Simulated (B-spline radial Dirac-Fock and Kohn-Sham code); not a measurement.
X-ray lines that fill the 2s vacancy in No⁺

System: the No⁺ ion in the configuration [Rn] 5f13 7s2 (not the ground configuration).

These are calculated numbers from a radial atomic solver; the model is one-electron (LDA, Dirac) transition rates at Dirac-Fock energies.

```csv
line,multipole,energy (eV),width (meV),share (%)
L1-L3,E1,7380.6,418,9.90
Lβ4,E1,21992.0,1550,36.6
Lβ3,E1,23518.7,977,23.2
L1-M4,E2,24200.2,88.9,2.11
L1-M5,E2,24485.7,131,3.11
Lγ2,E1,27335.6,429,10.2
Lγ3,E1,27757.1,333,7.89
L1-N4,E2,28082.0,16.3,0.387
L1-N5,E2,28156.0,26.4,0.627
L1-N7,E3,–,0.510,0.0121
L1-O2,E1,28825.2,116,2.75
Lγ4,E1,28934.1,92.1,2.18
L1-O4,E2,29064.5,3.41,0.0807
L1-O5,E2,29080.8,5.57,0.132
L1-P2,E1,29194.1,20.4,0.484
L1-P3,E1,29212.4,14.3,0.338
```

The listed lines hold 100.0 % of the radiative rate. A dash stands for an energy that rests on an unreliable hole state. The radiative width is 4.22 eV in the length form and 4.26 eV in the velocity form; the two differ because the transition energies are not eigenvalue differences of the potential that gave the orbitals.
